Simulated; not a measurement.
Spin states of Ru(O)4, started from a rough parent molecule geometry. Each multiplicity (1, 3, 5) was relaxed separately from this start (or a copy with other small noise):

```xyz
5

Ru     0.0392     0.0096     0.0030
O      1.1201     0.6451    -0.9422
O      0.7138    -0.8160     1.1893
O     -0.9818    -0.9921    -0.8712
O     -0.8913     1.1535     0.6211
```

Charge 0. Energies are electronic, without zero-point terms. Only these multiplicities were tried. The multiplicity alone is fixed; the spatial state is the one that the search reached.

Which multiplicity is lowest with PBE/def2-TZVP with def2 ECPs (unrestricted), and by how much?

Singlet < triplet < quintet. The singlet lies lowest; the triplet follows 48.1 kcal/mol above it.

```json
[
 {"state": "singlet", "ΔE (kcal/mol)": "0.0", "<S²>": "0.00", "point group": "Td", "bonding": "same bonds, tetrahedral", "Hessian": "minimum"},
 {"state": "triplet", "ΔE (kcal/mol)": "48.1", "<S²>": "2.01", "point group": "C2v", "bonding": "same bonds, four-coordinate with largest angles of 118° and 113°", "Hessian": "minimum"},
 {"state": "quintet", "ΔE (kcal/mol)": "95.1", "<S²>": "6.01", "point group": "Cs", "bonding": "same bonds, four-coordinate with largest angles of 127° and 120°", "Hessian": "minimum"}
]
```

- singlet: distances Ru1–O2 1.694 Å, Ru1–O3 1.694 Å, Ru1–O4 1.694 Å, Ru1–O5 1.694 Å; angles at Ru1 109, 109, 109, 109, 109, 109°.
- triplet: distances Ru1–O2 1.690 Å, Ru1–O3 1.790 Å, Ru1–O4 1.690 Å, Ru1–O5 1.790 Å; angles at Ru1 82, 113, 113, 113, 113, 118°.
- quintet: distances Ru1–O2 1.805 Å, Ru1–O3 1.805 Å, Ru1–O4 1.686 Å, Ru1–O5 1.854 Å; angles at Ru1 83, 83, 115, 120, 120, 127°.

Spin–orbit coupling is left out, which matters for heavy atoms.
